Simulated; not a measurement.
Input (r2SCANh/def2-TZVPD):

Input:
```yaml
crystal:
  periodic: [false, false, false]
  atoms:
    - {symbol: C, position_ang: [-0.82887003, 0.04033910, 0.27540525]}
    - {symbol: C, position_ang: [0.65302642, -0.04629898, -0.02558086]}
    - {symbol: Cl, position_ang: [1.33388926, -1.61785535, 0.59742071]}
    - {symbol: Cl, position_ang: [1.54924575, 1.29747360, 0.81855229]}
    - {symbol: Cl, position_ang: [-1.54790087, -1.30891407, -0.83225821]}
    - {symbol: Cl, position_ang: [-1.33073551, 1.63090185, -0.60926926]}
    - {symbol: H, position_ang: [0.97858506, 0.00845681, -1.06452024]}
basis:
  gaussian:
    orbitals: def2-TZVPD
hamiltonian:
  xc: {name: r2SCANh}
total_charge: -1
output: {forces: true}
```

Output:

```
Functional definition: r2SCANh
integrals: 0.33 GiB planned
1519 factors; their error is unknown
mean field: 2.40 GiB planned
mean field evaluation 1: about -52177.4880 eV, gradient 2.2e1 eV
mean field evaluation 2: about -52176.1818 eV, gradient 3.1e1 eV
mean field evaluation 4: about -52178.6182 eV, gradient 1.8e0 eV
mean field evaluation 8: about -52178.6272 eV, gradient 7.1e-2 eV
mean field evaluation 16: about -52178.6506 eV, gradient 1.7e-4 eV
mean field -52178.65059386 eV, -1917.5300413647 hartree, gradient 3.9e-5 eV, S^2 0.000000; 0 other end points of the search recorded, 0 dependent functions left out
the calculation of the forces begins
reference -52178.65061744 eV, -1917.5300422311 hartree; 41, 41 occupied and 226, 226 virtual orbitals, 1519 factors
Total energy: -52178.65061744 eV, -1917.5300422311 hartree
Atom 0 at    -0.828870     0.040339     0.275405 Å, force    -0.141358     0.019754    -0.122770 eV/Å
Atom 1 at     0.653026    -0.046299    -0.025581 Å, force     0.130800    -0.015650     0.078944 eV/Å
Atom 2 at     1.333889    -1.617855     0.597421 Å, force    -0.139107     0.232258    -0.071076 eV/Å
Atom 3 at     1.549246     1.297474     0.818552 Å, force    -0.170752    -0.196121    -0.103570 eV/Å
Atom 4 at    -1.547901    -1.308914    -0.832258 Å, force     0.158516     0.209091     0.145756 eV/Å
Atom 5 at    -1.330736     1.630902    -0.609269 Å, force     0.124641    -0.249482     0.110973 eV/Å
Atom 6 at     0.978585     0.008457    -1.064520 Å, force     0.037260     0.000149    -0.038257 eV/Å
Dipole moment:     0.578766    -0.033783    -0.118272 e Å
```
